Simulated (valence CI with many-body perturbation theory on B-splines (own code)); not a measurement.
# E1 line list for Db II

Calculated by configuration interaction combined with many-body perturbation theory (CI+MBPT): four valence electrons over a frozen Dirac-Fock core [Rn] 5f14, radial functions for each j: 7 s, 7 p, 8 d, 6 f, 4 g, 1 h, with the one-electron correlation potential Σ1 (screened to all orders), the two-electron term Σ2, the three-electron term Σ3, Breit, model QED; selected single and double excitations, second order for the rest, scaled by the run's own slope (own B-spline code, finite nucleus).

For open d shells near neutrality this method errs by about 400 cm⁻¹ on average, and by 1,000 to 3,000 in the worst levels. Among the levels kept, up to 400 cm⁻¹ of a level comes from second order outside the variational space, and about a tenth of that is noise between levels of different J, which matters for small intervals.

Lines 201 to 250 of 574 in falling wavelength, among levels below 9.779 eV, chosen from the strongest by gf and those to the six lowest levels. Wavelengths and rates use the calculated energies, so an error of 400 cm⁻¹ moves a line at 259.1 nm by 1 % and its rate by three times that or more. Electric multipoles are in the length gauge, E1 and E2 with the static RPA response of the core. Weak lines are less certain than strong ones. Lines between different terms over intervals too small for the method are left out, as are lines whose strength nearly cancels. Where a level lies close to another of its J and parity, the split of strength between their lines is uncertain. The highest levels of a list are the least certain.

Names give the largest LS component (configuration and term), which can be under half, so a name can repeat, a term be missing and a line seem to break the LS rules; names also repeat where a configuration has a term twice. Letters in brackets count levels of one name in rising energy.

```
λ vac (nm)                Upper                Lower   A (s⁻¹)  log gf  Branch %
     259.1      6d2.7s.7p 5P°_3          6d3.7s 3G_3  1.77e+07   -0.90      12.7
     258.7         7s2.7p2 3P_0      6d.7s2.7p 3D°_1  1.42e+08   -0.84      88.9
     258.4  6d2.7s.7p 3G°_3 [a]         6d2.7s2 3F_3  7.00e+06   -1.31       8.7
     258.3      6d2.7s.7p 3H°_4         6d2.7s2 3F_4  3.10e+07   -0.55      45.8
     257.1  6d2.7s.7p 3D°_3 [b]          6d3.7s 3H_4  9.21e+07   -0.19      12.9
     256.7  6d2.7s.7p 3D°_1 [a]         6d2.7s2 3P_1  4.39e+07   -0.89      26.7
     256.6  6d.7s2.7p 3F°_3 [b]         6d2.7s2 3P_2  5.18e+07   -0.45      32.9
     256.3         6d3.7p 3I°_6      6d3.7s 3H_5 [b]  2.42e+07   -0.51       8.1
     256.0     6d3.7p 3D°_1 [a]          6d3.7s 5F_2  1.40e+08   -0.38      28.1
     255.8  6d2.7s.7p 3G°_4 [d]          6d3.7s 3H_4  2.33e+07   -0.69       4.6
     255.7       6d2.7s.8s 5F_3      6d2.7s.7p 5G°_4  4.72e+07   -0.49       9.0
     255.1     6d3.7p 3D°_1 [b]         6d2.7s2 1D_2  5.47e+07   -0.80      11.6
     254.8  6d2.7s.7p 3G°_5 [b]      6d3.7s 3F_4 [a]  2.95e+07   -0.50       3.4
     254.3  6d2.7s.7p 3D°_1 [a]         6d2.7s2 3P_2  5.52e+07   -0.79      33.6
     253.7  6d2.7s.7p 5S°_2 [a]         6d2.7s2 3P_1  2.68e+07   -0.89      18.6
     252.8     6d3.7p 5G°_2 [a]          6d3.7s 5F_1  2.87e+07   -0.86      22.1
     251.6      6d2.7s.7p 1H°_5          6d3.7s 3H_6  9.07e+07   -0.02      14.4
     251.4  6d2.7s.7p 5S°_2 [a]         6d2.7s2 3P_2  1.98e+07   -1.03      13.8
     251.3      6d.7s2.7p 3P°_1         6d2.7s2 3P_0  3.18e+07   -1.04      29.1
     249.5         6d3.7p 3I°_5      6d3.7s 3H_5 [a]  4.02e+07   -0.38      12.2
     249.3  6d2.7s.7p 3D°_1 [d]      6d3.7s 3F_2 [a]  9.06e+07   -0.60      10.3
     248.9       6d2.7s.8s 5F_1      6d2.7s.7p 5F°_2  1.38e+08   -0.41      25.3
     248.8  6d2.7s.7p 3G°_4 [c]          6d3.7s 3G_4  1.83e+07   -0.82       3.2
     247.8       6d.7s.7p2 5F_1      6d2.7s.7p 5G°_2  1.25e+08   -0.46      51.5
     247.6     6d3.7p 5D°_3 [b]      6d3.7s 3D_3 [a]  1.94e+07   -0.90       2.4
     246.5         6d3.7p 5G°_3          6d3.7s 5F_3  7.04e+07   -0.35      26.7
     245.2         6d3.7p 3G°_4      6d3.7s 3H_5 [b]  3.39e+07   -0.56       6.0
     245.0  6d2.7s.7p 3F°_4 [b]      6d3.7s 5F_4 [a]  1.14e+08   -0.04      54.0
     244.9  6d2.7s.7p 3F°_3 [d]          6d3.7s 3G_4  2.48e+07   -0.81       3.8
     244.4     6d3.7p 5G°_5 [a]      6d3.7s 3H_5 [a]  2.58e+07   -0.60       6.8
     244.4  6d2.7s.7p 3F°_2 [e]      6d3.7s 3F_3 [a]  5.40e+07   -0.62       8.2
     244.3  6d2.7s.7p 5D°_2 [c]          6d3.7s 5F_1  1.33e+07   -1.23       8.7
     244.0       6d2.7s.8s 5F_3      6d2.7s.7p 5F°_2  8.25e+07   -0.29      15.8
     243.5     6d3.7p 3D°_1 [a]          6d3.7s 5F_1  2.65e+07   -1.15       5.3
     243.1  6d2.7s.7p 3G°_5 [b]          6d3.7s 3H_6  9.87e+07   -0.02      11.5
     242.4     6d3.7p 5F°_4 [a]          6d3.7s 3H_4  4.14e+07   -0.48       6.2
     242.3       6d.7s.7p2 5F_2  6d2.7s.7p 5G°_3 [a]  5.91e+07   -0.59      25.7
     241.9  6d2.7s.7p 3D°_1 [b]         6d2.7s2 1D_2  5.12e+07   -0.87       5.8
     241.7     6d3.7p 5G°_5 [b]      6d3.7s 3F_4 [a]  1.81e+07   -0.76       2.4
     241.6     6d3.7p 5G°_2 [b]          6d3.7s 5F_2  5.04e+07   -0.66      19.6
     241.0         6d3.7p 3I°_6          6d3.7s 3H_6  2.27e+08    0.41      75.5
     239.8  6d2.7s.7p 3D°_3 [a]          6d3.7s 5P_2  5.71e+07   -0.46      13.1
     239.7  6d2.7s.7p 3D°_1 [c]         6d2.7s2 1D_2  1.20e+08   -0.51      40.6
     239.2  6d2.7s.7p 5G°_5 [b]         6d2.7s2 3F_4  1.71e+07   -0.79      49.6
     239.2  6d2.7s.7p 3D°_3 [d]      6d3.7s 3D_3 [a]  2.15e+07   -0.89       3.6
     239.1  6d2.7s.7p 3F°_2 [c]         6d2.7s2 1D_2  3.84e+07   -0.78      18.4
     239.1         6d3.7p 3G°_4      6d3.7s 3D_3 [a]  1.84e+07   -0.85       3.2
     238.6  6d2.7s.7p 5D°_3 [a]         6d2.7s2 3P_2  2.11e+07   -0.90      16.9
     238.6      6d2.7s.7p 3H°_6      6d3.7s 3H_5 [a]  3.70e+07   -0.39      23.2
     238.2  6d2.7s.7p 3G°_3 [b]         6d2.7s2 3F_3  3.36e+07   -0.70      42.1
```

Timing: the calculation behind this took 6.7 min (wall time) on one thread of Intel Xeon at 2.3 GHz. The host was shared with other jobs, which can slow a run.
